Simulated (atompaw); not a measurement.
# What the settings do to the PAW (atompaw) potential of In (Z = 49)

Base potential:

indium (In), PAW, made with atompaw 4.2.0.5 (PBE, scalar-relativistic). Core [Kr] 4d10, reference 5s1 5p2. Waves: 5s (bound): rc 2.00 bohr; 5s channel at 0.95 Ry: rc 3.00 bohr; 5p (bound): rc 3.00 bohr; 5p channel at 0.4 Ry: rc 3.00 bohr. Local part: bessel scheme, radius 2.65 bohr. Core correction: smooth core density matched at 1.60 bohr. Augmentation charge: sinc compensation charge, radius 2.60 bohr; PAW radius 3.00 bohr; waves and projectors: custom rrkj gramschmidtortho.

All-electron outer shells of the reference configuration (PBE, scalar-relativistic, ld1.x):

| shell | level (eV) | outermost node (bohr) | outermost maximum (bohr) |
| --- | --- | --- | --- |
| 4p | -79.81 | 0.42 | 0.82 |
| 4d | -20.24 | 0.40 | 0.94 |
| 5s | -9.20 | 1.02 | 2.13 |
| 5p | -3.22 | 1.14 | 2.78 |

Cutoffs, loose and tight: the cutoffs (Ry, on a coarse ladder) from which the occupation-weighted sum of valence levels, in a spherical-Bessel basis at the reference potential, stays within 10 and 1 mRy of its value at 400 Ry. They see the waves, projectors and local potential, not the compensation charge or the core. A dash means not determined.

| change | outcome | cutoff, loose | cutoff, tight | bound ghosts |
| --- | --- | --- | --- | --- |
| base | generated | 6 Ry | 10 Ry | none |
| local potential bessel scheme, radius 1.34 bohr | failed: atompaw: The overlap operator has at least one negative eigenvalue! | – | – | – |
| local potential bessel scheme, radius 1.70 bohr | failed: atompaw: The overlap operator has at least one negative eigenvalue! | – | – | – |
| local potential bessel scheme, radius 1.86 bohr | generated | 8 Ry | 10 Ry | none |
| local potential bessel scheme, radius 2.26 bohr | generated | 6 Ry | 10 Ry | none |
| local potential bessel scheme, radius 2.62 bohr | generated | 6 Ry | 10 Ry | none |
| local potential bessel scheme, radius 2.80 bohr | generated | 8 Ry | 10 Ry | none |

Reading the sweep of the r_vloc (base included, trends over the rows without a ghost): The loose cutoff is not monotonic: lowest 6 Ry at 2.26 bohr, highest 8 Ry at 1.86 bohr. The generation fails at 1.34, 1.7 bohr.

Cost: 7 timed runs behind this (2 unconverged or failed) lasted 2.4 to 3.6 s of wall time each (median 2.6 s), on one thread (processor not recorded).
